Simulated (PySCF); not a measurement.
MgBr: a base run and its variants

Base input, run as `python input.py` with PySCF 2.14:

```python
from pyscf import gto, scf, mp

mol = gto.M(
    atom='Mg 0 0 0; Br 0 0 2.412',
    basis='6-31g',
    charge=0,
    spin=1,
    symmetry=True,
    verbose=4,
)
mf = scf.UHF(mol)
mf = mf.density_fit(auxbasis='def2-universal-jkfit')
mf.kernel()
mp.MP2(mf, frozen=10).kernel()
mf.dip_moment()
print('orbital energies (hartree):', [e[max(0, n-3):n+3].round(4) for e, n in zip(mf.mo_energy, mol.nelec)])
```

Base result: E(SCF) = -2771.708894 Eh, 10 cycles, E(MP2) − E(SCF) = -0.17374 Eh, ⟨S²⟩ = 0.752, μz(SCF) = -4.74 D. The bond length is a typed value, not an optimised one. No search for the lowest solution was made.

Wall time 1.8 s on one thread of a shared host.

Each row names what differs from the base; energies in brackets are changes from the base.

```tsv
change	result
functional: none (Hartree–Fock) → bhandhlyp; SCF type: UHF → UKS; step after the SCF: mp2 → analyze	E(SCF) = -2773.884338 Eh, 9 cycles, ⟨S²⟩ = 0.751, μz(SCF) = -4.45 D
geometry: bond 2.412 → bond 0 [unsound on purpose]	stops with AssertionError
spin (2S): 1 → 5 [a high spin state]	E(SCF) = -2771.227219 Eh (+13.1070 eV), 9 cycles, E(MP2) − E(SCF) = -0.14986 Eh, ⟨S²⟩ = 8.751, μz(SCF) = 11.64 D
geometry: bond 2.412 → bond 2.243	E(SCF) = -2771.700360 Eh (+0.2322 eV), 10 cycles, E(MP2) − E(SCF) = -0.17361 Eh, ⟨S²⟩ = 0.752, μz(SCF) = -3.91 D
PCM solvent, dielectric constant: none → 20.5; step after the SCF: mp2 → analyze	E(SCF) = -2771.733563 Eh (-0.6713 eV), 10 cycles, ⟨S²⟩ = 0.751, μz(SCF) = -6.17 D
SCF type: UHF → RHF [runs as restricted open-shell]	E(SCF) = -2771.708565 Eh (+0.0089 eV), 9 cycles, E(MP2) − E(SCF) = -0.17353 Eh, μz(SCF) = -4.75 D
basis set: 6-31g → pcseg-1	E(SCF) = -2771.735008 Eh (-0.7106 eV), 10 cycles, E(MP2) − E(SCF) = -0.13117 Eh, ⟨S²⟩ = 0.752, μz(SCF) = -4.83 D
level shift (hartree): none → 0.3	E(SCF) = -2771.708894 Eh (+0.0000 eV), 16 cycles, E(MP2) − E(SCF) = -0.17374 Eh, ⟨S²⟩ = 0.752, μz(SCF) = -4.74 D
basis set: 6-31g → x2c-svpall; spin-free X2C: off → on	E(SCF) = -2803.900775 Eh, 11 cycles, E(MP2) − E(SCF) = -0.25202 Eh, ⟨S²⟩ = 0.751, μz(SCF) = -3.59 D
PCM solvent, dielectric constant: none → 4.71; step after the SCF: mp2 → analyze	E(SCF) = -2771.728673 Eh (-0.5382 eV), 10 cycles, ⟨S²⟩ = 0.751, μz(SCF) = -5.90 D
basis set: 6-31g → lanl2dz; core potential: off → on; frozen orbitals: 10 → 0	E(SCF) = -13.778538 Eh, 11 cycles, E(MP2) − E(SCF) = -0.02931 Eh, ⟨S²⟩ = 0.752, μz(SCF) = -4.38 D
initial guess: minao → mod_huckel	stops with UnboundLocalError (cannot access local variable 'elumoa' where it is not associated with a value)
level shift (hartree): none → -0.2 [unsound on purpose]	the SCF does not converge, then it stops with NotImplementedError after the SCF
length unit: angstrom → bohr [unsound on purpose]	E(SCF) = -2770.466729 Eh (+33.8010 eV), 10 cycles, E(MP2) − E(SCF) = -0.17448 Eh, ⟨S²⟩ = 0.753, μz(SCF) = -0.04 D
PCM solvent, dielectric constant: none → 78.36; step after the SCF: mp2 → analyze	E(SCF) = -2771.734680 Eh (-0.7017 eV), 10 cycles, ⟨S²⟩ = 0.751, μz(SCF) = -6.23 D
spin-free X2C: off → on [basis contracted without relativity]	E(SCF) = -2796.678974 Eh, 10 cycles, E(MP2) − E(SCF) = -0.17240 Eh, ⟨S²⟩ = 0.752, μz(SCF) = -4.72 D
step after the SCF: mp2 → stability; point-group symmetry: on → off	E(SCF) = -2771.708894 Eh (+0.0000 eV), 10 cycles, ⟨S²⟩ = 0.752, μz(SCF) = -4.74 D, internal stable; real -> complex stable; UHF/UKS -> GHF/GKS stable
geometry: bond 2.412 → bond 0.1 [unsound on purpose]	the SCF does not converge, then it stops with NotImplementedError after the SCF
geometry: bond 2.412 → bond 3.015	E(SCF) = -2771.685023 Eh (+0.6496 eV), 11 cycles, E(MP2) − E(SCF) = -0.17425 Eh, ⟨S²⟩ = 0.756, μz(SCF) = -7.94 D
```

Order these changes by how far they move the SCF energy from the base, largest first: (1) PCM solvent, dielectric constant: none → 20.5; step after the SCF: mp2 → analyze; (2) PCM solvent, dielectric constant: none → 4.71; step after the SCF: mp2 → analyze; (3) PCM solvent, dielectric constant: none → 78.36; step after the SCF: mp2 → analyze; (4) geometry: bond 2.412 → bond 3.015.

(3) -0.7017 eV, (1) -0.6713 eV, (4) +0.6496 eV, (2) -0.5382 eV.
